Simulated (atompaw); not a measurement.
# LDA (PW92) PAW (atompaw) dataset for astatine, scalar-relativistic all-electron reference.

* Element: astatine
* Generator: atompaw 4.2.0.5
* Type: PAW
* Functional: LDA (PW92)
* Relativity: scalar-relativistic
* Frozen core: [Kr] 4d10 4f14
* Valence charge: 25
* Reference configuration: 5s2 5p6 5d10 6s2 6p5
* Partial waves: 5s (bound): rc 1.15 bohr; 6s (bound): rc 1.50 bohr; 5p (bound): rc 1.50 bohr; 6p (bound): rc 1.50 bohr; 5d (bound): rc 1.00 bohr; 5d channel at -2.25 Ry: rc 1.50 bohr
* Local potential: bessel scheme, radius 1.05 bohr
* Core correction: smooth core density matched at 1.10 bohr
* Augmentation charge: besselshape compensation charge, radius 1.25 bohr; PAW radius 1.50 bohr; waves and projectors: custom rrkj gramschmidtortho

All-electron outer shells of the reference configuration (LDA (PW92), scalar-relativistic, ld1.x):

```csv
shell,level (eV),outermost node (bohr),outermost maximum (bohr)
4d,-488.51,0.18,0.37
4f,-194.85,–,0.33
5s,-186.73,0.43,0.74
5p,-116.91,0.46,0.81
5d,-39.74,0.49,0.97
6s,-19.66,0.93,1.70
6p,-6.85,1.07,2.16
```

Problem. Is a potential produced?

Solution. No. atompaw 4.2.0.5 stopped with "atompaw: The overlap operator has at least one negative eigenvalue!": the overlap operator built from these waves and projectors is not positive definite.

Run time: the atompaw run behind this lasted 6.5 s of wall time on one thread (processor not recorded).
